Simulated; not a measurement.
Reactions of C₃H₁₁BSi, SMILES `C[SiH2]B(C)C`.

Calculated with an electronic-structure code (gas phase, PBE0-D4/def2-TZVP geometries, no zero-point term in ΔE). CCSD(T)/CBS adds triple-zeta CCSD(T) − MP2 to the extrapolated MP2 energy (def2 sets, frozen cores). This one scheme is used for every species. Functionals use def2-TZVPP. B3LYP here is the variant with VWN-RPA as its local correlation; programs differ in this. Elements past krypton have def2 core potentials. For Se, Te outer-core shells are correlated without core-valence functions, which leaves a few kJ/mol of doubt a bond. Scalar relativity is left out up to krypton. Each species was taken in one conformer, which may not be the lowest.

| reaction | CCSD(T)/CBS(def2) (eV) |
| --- | --- |
| `C[SiH2]B(C)C` + `N[SiH2]C(O)F` → `C[SiH2]C(O)F` + `CB(C)[SiH2]N` | ? |
| `C[SiH2]B(C)C` + `[SiH3][TeH]` → `C[SiH2][Te][SiH3]` + `CBC` | -0.97 |
| `C[SiH2]B(C)C` + `O[Si@@H](Cl)[Si@@H](O)Cl` → `CB(C)[SiH3]` + `CO[Si@H](Cl)[Si@H](O)Cl` | 0.93 |
| `C[SiH2]B(C)C` + `C#C[TeH]` → `C#CB(C)C` + `C[SiH2][TeH]` | -1.76 |
| `C[SiH2]B(C)C` + `B[SiH](B)O` → `B[SiH](B)[SiH2]C` + `CB(C)O` | -1.13 |
| `C[SiH2]B(C)C` → `CB[SiH2]CC` | 0.63 |
| `C[SiH2]B(C)C` + `N[SiH3]` → `CB(C)[SiH2]N` + `C[SiH3]` | 0.05 |
| `C[SiH2]B(C)C` + NH₃ → `C[SiH2]N` + `CBC` | ? |
| `C[SiH2]B(C)C` + `N[SiH2][AlH2]` → `C[SiH2][SiH2][AlH2]` + `CB(C)N` | -1.39 |
| `C[SiH2]B(C)C` + `CC[SeH]` → `CC[Se][SiH2]C` + `CBC` | ? |

Q: Fill in the missing values. (An estimate is asked.)

A: Computed: `C[SiH2]B(C)C` + `N[SiH2]C(O)F` → `C[SiH2]C(O)F` + `CB(C)[SiH2]N`: +0.15 eV; `C[SiH2]B(C)C` + NH₃ → `C[SiH2]N` + `CBC`: -0.70 eV; `C[SiH2]B(C)C` + `CC[SeH]` → `CC[Se][SiH2]C` + `CBC`: -0.91 eV.

Largest T1 diagnostic: 0.015, for `B[SiH](B)[SiH2]C`.

Wall-clock times of runs on species here (4 to 16 atoms): PBE0-D4/def2-TZVPP single point (26 runs), 0.46 to 8.5 s each on 2 to 4 threads, plus one NVIDIA H100 GPU for 3 of the runs; PBE0-D4/def2-TZVP vibrational analysis (17 runs), 7.5 s to 3.7 min each on 2 to 4 threads. They ran on various AMD EPYC, Arm Neoverse and Intel Xeon processors (where recorded). Some hosts and some GPUs were shared, so the times are rough. The program was a development build.
